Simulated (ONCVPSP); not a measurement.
**curium (Cm): one change to an ONCV potential, before and after**

Cm, optimised norm-conserving Vanderbilt (ONCV), made with ONCVPSP 4.0.1 (PBE, non-relativistic). Core [Xe] 4f14 5d10, reference 5f7 6s2 6p6 6d1 7s1 7p1. Waves: 6s+7s: rc 2.20 bohr, ncon 3, nbas 6, qcut 5.5 1/bohr, 2 projectors; 6p+7p: rc 2.75 bohr, ncon 4, nbas 8, qcut 5.5 1/bohr, 2 projectors; 6d: rc 3.40 bohr, ncon 4, nbas 8, qcut 3.9 1/bohr, 3 projectors, debl 1.9 Ha; 5f: rc 1.50 bohr, ncon 3, nbas 8, qcut 10.2 1/bohr, local. Local part: the f channel. Core correction: none.

Change: f: qcut 12.5.

Cutoffs: the cutoffs (Ha) at which the residual kinetic energy of the hardest occupied pseudo-wave falls to 1 and 0.1 mHa per electron; they do not see the model core or the augmentation charge, which bear on the density cutoff. Errors are all-electron minus pseudo energies relative to the spin-unpolarised reference configuration.

**Question.** How do hardness, ghosts and transferability respond?

**Answer.** The potential gets harder (45 Ha and 49 Ha → 56 Ha and 63 Ha); both files keep a bound ghost (p, s); of the 4 tests that both files solve, the error grows in 1 and shrinks in 0 by more than 15 % and 0.3 meV (median size 0.4 → 0.4 meV). The waves are optimised to have the least kinetic energy above qcut, so the cutoff follows it (qcut²/2 in Ha).

| quantity | base | changed |
| --- | --- | --- |
| cutoff, loose | 45 Ha | 56 Ha |
| cutoff, tight | 49 Ha | 63 Ha |
| loose cutoff by channel | s 11 Ha, p 6.0 Ha, d 5.3 Ha, f 45 Ha | s 11 Ha, p 6.0 Ha, d 5.3 Ha, f 56 Ha |
| bound ghosts | s, p | s, p |
| GHOST(+) flags under 300 eV | d at 132.0 eV | d at 106.2 eV, s at 142.6 eV |
| error for 5f7 6s2 6p6 6d1 7s2 7p0, meV [ΔE -2.17 eV] | -0.1 | -0.1 |
| error for 5f7 6s2 6p6 6d1 7s1 7p0, meV [ΔE 3.64 eV] | -0.1 | -0.1 |
| error for 5f7 6s2 6p6 6d1 7s0 7p0, meV [ΔE 14.30 eV] | -0.7 | -0.6 |
| error for 5f7 6s2 6p6 6d0 7s2 7p0, meV [ΔE 4.93 eV] | +1.0 | +1.5 |
| s: phases at 2.23 bohr within 0.05 rad from the reference energy up to (Ha; the scan ends near 5) | to the end of the scan | 4.6 |
| p: phases at 2.79 bohr within 0.05 rad from the reference energy up to (Ha; the scan ends near 5) | 4.0 | 3.8 |
| d: phases at 3.46 bohr within 0.05 rad from the reference energy up to (Ha; the scan ends near 5) | to the end of the scan | to the end of the scan |
| f: phases at 1.52 bohr within 0.05 rad from the reference energy up to (Ha; the scan ends near 5) | 1.2 | 1.9 |

 A true bound ghost makes a file unfit for plane-wave use even where its test errors are small: the radial tests pick states by their node count and pass the ghost by.

Of two timed runs behind this, the shorter took 6 s of wall time and the longer 6.2 s, on one thread (processor not recorded).
